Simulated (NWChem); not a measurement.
# C$_{2}$H$_{2}$F$_{2}$O$_{2}$; SMILES O1C(F)(F)OC1

```xyz
8

F      0.0000    -1.0747    -1.1625
C      0.0000     0.0000    -0.3624
F      0.0000     1.0747    -1.1625
O     -1.0275     0.0000     0.5742
C      0.0000     0.0000     1.5783
O      1.0275     0.0000     0.5742
H      0.0000    -0.9106     2.1845
H      0.0000     0.9106     2.1845
```
Atoms are numbered in this order, from 1.

All runs: NWChem. The geometry was optimised at B3LYP/6-31G* (spherical d). Level: PBE/def2-SVP with SMD (1 M gas to 1 M solution), gas-phase geometry.

### Question
Order these by “dipole in solution (D)”, lowest first: anisole; acetonitrile; tetrahydrofuran.

### Answer
anisole (2.74), tetrahydrofuran (2.81), acetonitrile (2.89)
